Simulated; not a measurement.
Species: the polonium ion Po31+. Configuration: [Kr] 4d10 4f7.

Calculated with a radial shooting solver on a logarithmic mesh with Libxc functionals: scalar-relativistic Kohn-Sham, SCAN, spin-polarised, spherical densities, finite nucleus; open shells are filled with parallel spins first (spin-orbit coupling, left out, can overturn this in heavy ions); meta-GGA in the generalised Kohn-Sham scheme; Fermi nuclear charge, rms radius 5.5628 fm.

Energy parts (hartree):
total: -21707.4243
kinetic: 24754.8617
electron-nucleus: -52203.7764
Hartree: 6104.2382
exchange-correlation: -362.7479

Orbitals (lengths in bohr, moments of r in powers of bohr):
orbital  occ.  eigenvalue (hartree)      <r^2>
1s down     1             -3468.725  0.0003356
1s up       1             -3468.724  0.0003356
2s up       1             -659.2943   0.005070
2s down     1             -659.2714   0.005070
2p up       3             -568.1514   0.004358
2p down     3             -568.1328   0.004357
3s up       1             -189.9550    0.03239
3s down     1             -189.6015    0.03229
3p up       3             -163.8461    0.03373
3p down     3             -163.4613    0.03361
3d up       5             -138.0190    0.02797
3d down     5             -137.7002    0.02784
4s up       1             -71.85226     0.1442
4s down     1             -71.24729     0.1449
4p up       3             -62.86453     0.1610
4p down     3             -62.29021     0.1619
4d up       5             -52.87352     0.1694
4d down     5             -52.28560     0.1708
4f up       7             -42.37687     0.1567

The highest occupied level is 4f up at -1153.1 eV. The electron density at the nucleus is 3.483e+06 e/bohr^3 (large components only).

Empty levels of this run are not shown, since the potential may be unsettled where no density lies.

Timing: the calculation behind this took 0.22 s of wall time on one thread (processor not recorded).
